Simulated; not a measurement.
Calculated with an electronic-structure code (gas phase, PBE0-D4/def2-TZVP geometries, no zero-point term in ΔE). CCSD(T)/CBS adds triple-zeta CCSD(T) − MP2 to the extrapolated MP2 energy (def2 sets, frozen cores). This one scheme is used for every species. DFT in def2-TZVPP. One conformer a species, not always the lowest.

Consider the ligand exchange at a B–C bond: `BC(F)F` + `[OH][AlH][OH]` → `B[O][AlH][OH]` + `FCF`.

Is it downhill or uphill in electronic energy at CCSD(T)/CBS, and by how much? (Estimate.)

Computed: Downhill: ΔE = -1.71 eV.

What do these levels give: revPBE-D4, BLYP-D4, r2SCAN-D4, PBE0-D4, CAM-B3LYP-D4, ωB97X-V, BLYP, r2SCAN0, BHLYP, MP2/def2-TZVPP, SCS-MP2/def2-TZVPP, CCSD/CBS(def2)? (An estimate is asked.)

Computed: revPBE-D4 -1.64, BLYP-D4 -1.73, r2SCAN-D4 -1.72, PBE0-D4 -1.70, CAM-B3LYP-D4 -1.76, ωB97X-V -1.69, BLYP -1.73, r2SCAN0 -1.74, BHLYP -1.79, MP2/def2-TZVPP -1.77, SCS-MP2/def2-TZVPP -1.77, CCSD/CBS(def2) -1.71 eV.

What do rigid-rotor, harmonic-oscillator terms from PBE0-D4/def2-TZVP frequencies (298.15 K, 1 bar) make of the CCSD(T)/CBS value? (Estimate.)

The calculation gave: ΔZPE = +0.07 eV, ΔH = -1.63 eV, ΔS = 10 J/(mol·K), ΔG = -1.66 eV.

Largest T1 diagnostic among the species: 0.014.

Leaving LDA and LC-ωPBE aside and taking each functional with its dispersion term where it has one, the values, not all of them listed here, spread over 0.15 eV, from BHLYP-D4 to revPBE-D4. LDA lies −0.04 eV from PBE without D4. At CCSD(T), def2-SVP lies −0.25 eV from the extrapolated value and def2-TZVPP −0.04 eV.

Wall times of runs on species here (5 to 8 atoms): revPBE-D4/def2-TZVPP single point (4 runs), 0.35 to 2.6 s each; PBE-D4/def2-TZVPP single point (4 runs), 0.45 to 2.9 s each; r2SCAN-D4/def2-TZVPP single point (4 runs), 0.75 to 6 s each; PBE0-D4/def2-TZVP vibrational analysis (4 runs), 7 s to 2.4 min each. They ran on 2 to 4 threads of various Arm Neoverse and Intel Xeon processors (where recorded). Some hosts were shared, so the times are rough. The program was a development build.
